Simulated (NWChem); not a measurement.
```tsv
	SMILES	formula	geometry optimised at
A	O=C[C@@H]1C=CO1	C4H4O2	PBE-D3(BJ)/def2-SVP
B	B(C(=O)O)(F)C	C2H4BFO2	PBE0/def2-SVP
C	[NH2][Pb][F]	PbNH2F, singlet	PBE0/def2-SVP
D	N[Si]O	SiNH3O, singlet	PBE0/def2-SVP
```

Question: Rank by lowest singlet excitation energy, lowest first, as NWChem gives it at B3LYP/def2-SVP, full TDDFT; def2 core potentials past Kr. Flexible species stand in one conformer each, which need not be the lowest.

Answer: A (4.16 eV), C (4.45 eV), B (4.78 eV), D (5.48 eV)
